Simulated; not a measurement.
The numbers below are computed, except where a source is named.
Species: Es3+. Configuration: [Rn] 5f10.

Level of theory: Dirac Kohn-Sham, BP86, spin-unpolarised, spherical densities, finite nucleus; open shells fill j = l - 1/2 first; Fermi nuclear charge, rms radius 5.85 fm (estimated from 0.836 A^(1/3) + 0.57 fm) (a radial shooting solver on a logarithmic mesh with Libxc functionals).

Energy parts (eV):
part                       energy
total                  -924403.88
kinetic                1181406.03
electron-nucleus      -2429196.79
Hartree                 338414.91
exchange-correlation    -15028.03

Orbitals (lengths in bohr, moments of r in powers of bohr; r(90%) holds 90 % of the orbital's charge):
orbital  occ.  eigenvalue (eV)      <r>   <1/r>  r(90%)       <r^4>
1s1/2       2        -138629.9  0.01220   140.6  0.0228   1.315e-07
2s1/2       2        -26664.52  0.05031   36.19  0.0801  0.00001713
2p1/2       2        -25819.00  0.04024   36.24  0.0688   9.519e-06
2p3/2       4        -20268.36  0.05148   24.83  0.0838  0.00002059
3s1/2       2        -6906.671   0.1315   13.04   0.195   0.0006079
3p1/2       2        -6511.047   0.1229   12.97   0.187   0.0005066
3p3/2       4        -5207.787   0.1430   9.941   0.214   0.0008865
3d3/2       4        -4582.221   0.1227   9.845   0.191   0.0005501
3d5/2       6        -4329.878   0.1285   9.284   0.198   0.0006421
4s1/2       2        -1853.430   0.2839   5.598   0.407     0.01189
4p1/2       2        -1669.188   0.2808   5.494   0.407     0.01185
4p3/2       4        -1317.059   0.3193   4.456   0.461     0.01947
4d3/2       4        -1025.126   0.3132   4.282   0.463     0.01956
4d5/2       6        -962.2582   0.3243   4.084   0.479     0.02231
4f5/2       6        -577.7039   0.3076   3.843   0.473     0.02105
4f7/2       8        -560.3558   0.3129   3.769   0.480     0.02241
5s1/2       2        -446.3327   0.5785   2.537   0.816      0.1958
5p1/2       2        -370.5414   0.5962   2.426   0.847      0.2266
5p3/2       4        -280.1264   0.6770   2.030   0.962      0.3770
5d3/2       4        -168.8697   0.7416   1.811    1.08      0.5853
5d5/2       6        -155.4334   0.7693   1.732    1.12      0.6795
5f5/2       6         -34.5303    1.080   1.229    1.71       3.980
5f7/2       4         -32.6291    1.112   1.194    1.77       4.548
6s1/2       2         -86.3862    1.267   1.064    1.80       4.599
6p1/2       2         -63.5450    1.400  0.9498    2.01       7.133
6p3/2       4         -48.8304    1.642  0.7844    2.36       13.48
6d3/2       0         -24.0365    2.256  0.5582    3.34       53.04
6d5/2       0         -22.9100    2.353  0.5329    3.48       62.44
7s1/2       0         -23.8877    2.954  0.4322    4.19       133.5
7p1/2       0         -18.5326    3.433  0.3709    4.90       247.3

The highest occupied level is 5f7/2 at -32.629 eV. The electron density at the nucleus is 1.121e+07 e/bohr^3. For comparison, the ionisation energy in NIST's Atomic Spectra Database is 38.8 eV (semi-empirical). In exact Kohn-Sham theory the highest level is minus the ionisation energy, but local and semilocal functionals leave it too shallow, through self-interaction and a potential that decays too fast; potentials with the right tail come closer. Summed over all electrons, <r^2> = 48.63 bohr^2, which gives a Langevin (diamagnetic) susceptibility term of -38.5 x 10^-6 cm^3/mol. The density falls to 0.001 e/bohr^3 at r = 3.35 bohr.

Run on one thread of a shared host, so times are rough (Arm Neoverse N1): 0.3 s of CPU time, 0.3 s wall, 15 iterations on 2297 mesh points.

Beside tabulated values, note that spin-unpolarised runs miss the spin-polarisation part of the exchange energy of open shells.
